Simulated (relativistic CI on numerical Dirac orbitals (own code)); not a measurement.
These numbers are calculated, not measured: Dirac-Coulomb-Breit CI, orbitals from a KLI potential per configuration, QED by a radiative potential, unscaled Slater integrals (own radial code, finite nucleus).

The strongest absorption lines from the ground level of an ion, among the configurations computed and to levels below about 294 eV (vacuum wavelength in nm, gf): 4.3148 (0.12), 4.3278 (0.072), 4.3734 (0.86), 4.4220 (0.072), 4.4345 (0.067), 4.4486 (0.29), 4.4770 (0.062), 4.4901 (0.14).

Problem. Which ion is it?
A. Pa⁴³⁺
B. Au³¹⁺
C. At³⁷⁺
D. Ra⁴⁰⁺

Solution. C. At³⁷⁺ has 48 electrons and the ground level 4s2.4p6.4d10.4f2 3H_4; the strongest line goes to 4s2.4p6.4d9.4f3 3I°_5. The pattern of lines fixes the number of electrons, and along that sequence the line energies rise steadily with the charge (about as its square where n changes within one kind of shell, about linearly where n is kept but much faster in heavy ions where fine structure, which grows about as Z⁴, sets the gap, and irregularly where shells cross), which fixes Z. Configurations outside the model, such as inner-shell arrays, can give stronger lines. At this charge energies of transitions that change n are usually good to better than 1 %, and those within a shell (Δn = 0) to a few per cent. Terms inside the open d or f shell come out 10 to 20 % too wide with unscaled integrals.

LS names give the leading component of a level, which can be under half, so a name can repeat, a term be missing and a line seem to break the LS rules.

Time and hardware: the calculation behind this took 2 s (wall time) on one thread (processor not recorded).
